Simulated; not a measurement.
`FCN[SiH2]F` and `C=CNCF` differ in one atom or group.

PBE0-D4/def2-TZVP geometries, multiplicity 1. Each molecule was computed in one conformer, which needn't be the lowest.

```json
{"property": "HOMO–LUMO gap (PBE/def2-TZVPP) / eV", "`FCN[SiH2]F`": "6.74"}
{"property": "HOMO–LUMO gap (ωB97M-V/def2-TZVPP) / eV", "`FCN[SiH2]F`": "12.97"}
{"property": "LUMO energy (ωB97M-V/def2-TZVPP) / eV", "`FCN[SiH2]F`": "2.14"}
{"property": "HOMO–LUMO gap (PBE0/def2-TZVPP) / eV", "`FCN[SiH2]F`": "9.05"}
{"property": "size of the dipole moment (ωB97M-V/def2-TZVPP) / D", "`FCN[SiH2]F`": "2.76"}
{"property": "HOMO energy (PBE0/def2-TZVPP) / eV", "`FCN[SiH2]F`": "-8.44"}
```

Q: Give the same properties after the change, and the shifts. (An estimate is asked.)

A: Computed: 
```
                                          property  `C=CNCF`  shift
               HOMO–LUMO gap (PBE/def2-TZVPP) / eV      4.87  -1.87
           HOMO–LUMO gap (ωB97M-V/def2-TZVPP) / eV     11.04  -1.93
             LUMO energy (ωB97M-V/def2-TZVPP) / eV      2.43   0.29
              HOMO–LUMO gap (PBE0/def2-TZVPP) / eV      7.02  -2.03
size of the dipole moment (ωB97M-V/def2-TZVPP) / D      2.14  -0.62
                HOMO energy (PBE0/def2-TZVPP) / eV     -6.39   2.05
```

Dipoles are sizes alone; their direction can turn.

Positive LUMOs are unbound, so they and the gaps depend on the basis.

Wall-clock times of runs on species here (10 to 11 atoms): PBE0-D4/def2-TZVPP single point (2 runs), 1.9 to 2.2 s each; wB97M-V/def2-TZVPP single point (2 runs), 6.5 to 7.5 s each; PBE0-D4/def2-TZVP relaxation (2 runs), 19 to 22 s each. They ran on 4 threads of AMD EPYC 7B13 or Arm Neoverse V2. The hosts were shared, and the program was a development build.
